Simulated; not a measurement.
Reaction (cleavage of the Si–B bond): `CB[SiH2]SC` + HI → `CS[SiH2]I` + `BC`

Calculated with an electronic-structure code (gas phase, PBE0-D4/def2-TZVP geometries, no zero-point term in ΔE). CBS: MP2 limit from def2 TZ/QZ plus the TZ coupled-cluster correction, frozen cores. This one scheme is used for every species. DFT in def2-TZVPP. def2 core potentials past Kr. For I outer-core shells are correlated without core-valence functions, which leaves a few kJ/mol of doubt a bond. One conformer a species, not always the lowest.

`CB[SiH2]SC`:

Cartesian coordinates in Å:
```
C 2.414 1.002 -0.359
B 1.834 -0.426 -0.502
Si -0.092 -0.906 -0.151
S -1.189 0.852 0.358
C -2.844 0.151 0.602
H 2.788 1.014 0.681
H 1.695 1.820 -0.428
H 3.286 1.205 -0.984
H 2.573 -1.332 -0.778
H -0.701 -1.552 -1.354
H -0.207 -1.910 0.952
H -2.843 -0.579 1.411
H -3.208 -0.315 -0.314
H -3.506 0.974 0.868
```

HI:

```xyz
2

I     0.560   -0.252    0.521
H    -0.560    0.252   -0.521
```

`CS[SiH2]I`:

Cartesian coordinates in Å:
```
C 1.065 0.287 1.077
S 0.512 1.219 -0.379
Si -0.845 -0.170 -1.204
I -2.734 -0.640 0.286
H 1.804 0.908 1.581
H 1.529 -0.656 0.786
H 0.230 0.102 1.753
H -1.363 0.431 -2.453
H -0.199 -1.482 -1.447
```

`BC`:

```xyz
7

B    -0.396   -0.695    0.365
C     0.231    0.564   -0.282
H    -0.470   -0.804    1.556
H    -0.761   -1.616   -0.309
H     0.174    1.473    0.319
H     1.305    0.312   -0.341
H    -0.082    0.765   -1.308
```

CCSD(T)/CBS gives -1.13 eV.

Q: Another level gave -1.04 eV. Which?
A. CAM-B3LYP/def2-TZVPP
B. revPBE-D4/def2-TZVPP
C. ωB97M-V/def2-TZVPP
D. HF/def2-TZVPP

A: A. CAM-B3LYP -1.04, ωB97M-V -1.10, revPBE-D4 -0.98, HF/def2-TZVPP -1.18 eV.

Q: What do rigid-rotor, harmonic-oscillator terms from PBE0-D4/def2-TZVP frequencies (298.15 K, 1 bar) make of the CCSD(T)/CBS value? (Best estimate.)

A: Computed: ΔZPE = +0.09 eV, ΔH = -1.07 eV, ΔS = 6 J/(mol·K), ΔG = -1.09 eV. Modes under 50 cm⁻¹ make the entropy rough.

Largest T1 diagnostic among the species: 0.011.

At CCSD(T), def2-SVP lies +0.19 eV from the extrapolated value and def2-TZVPP +0.10 eV. From r2SCAN to r2SCAN0 (25 % exact exchange), in def2-TZVPP and without D4, ΔE moves by −0.04 eV. Leaving LDA and LC-ωPBE aside and taking each functional with its dispersion term where it has one, the values, not all of them listed here, spread over 0.18 eV, from BHLYP-D4 to B97M-V. LDA lies +0.06 eV from PBE without D4.

CCSD(T)/CBS has its own doubt, a few kJ/mol and more with outer-core shells, so smaller differences from it don't rank the levels.

Wall times of runs on species here (2 to 14 atoms): revPBE-D4/def2-TZVPP single point (4 runs), 0.3 to 3.3 s each; BHLYP-D4/def2-TZVPP single point (4 runs), 0.35 to 4.5 s each; CCSD(T)/def2-SVP single point (4 runs), 0.35 to 6 s each; B97M-V/def2-TZVPP single point (4 runs), 0.9 to 11 s each; PBE0-D4/def2-TZVP relaxation (4 runs), 2 to 51 s each; PBE0-D4/def2-TZVP vibrational analysis (4 runs), 3.6 s to 4.3 min each. They ran on 2 to 4 threads (processor not recorded). The program was a development build.
